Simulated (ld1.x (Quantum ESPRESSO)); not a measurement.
## Pseudopotential generation for hafnium (Hf): RRKJ, PBE, scalar-relativistic.

ld1.x (Quantum ESPRESSO) 7.5 input, shortened:

```
&input
   title='Hf', zed=72., rel=1, dft='PBE', iswitch=3,
   config='[Xe] 4f14 5d2 6s1 6p0'
 /
 &inputp
   pseudotype=2, tm=.false., lloc=1,
   nlcc=.false.
 /
3
6S  1  0   1.00   0.00  2.15  2.15  0.0
5D  3  2   2.00   0.00  2.00  2.00  0.0
6P  2  1   0.00   0.00  3.25  3.25  0.0
 &test
   configts(1)='5d2 6s1 6p0'
 /
```

All-electron outer shells of the reference configuration (PBE, scalar-relativistic, ld1.x):

```
shell  level (eV)  outermost node (bohr)  outermost maximum (bohr)
   4f      -23.76                      –                      0.45
   6s      -10.97                   1.36                      2.78
   5d       -9.21                   0.67                      1.67
   6p       -6.36                   1.64                      3.62
```

Q: Is a potential produced?

A: No. ld1.x (Quantum ESPRESSO) 7.5 stopped with "compute_chi: n is too large": the Bessel-function wave could not be built (negative determinant in compute_phi), and the routine for χ then failed on it.

The calculation behind this lasted 0.19 s of wall time on one thread (processor not recorded).
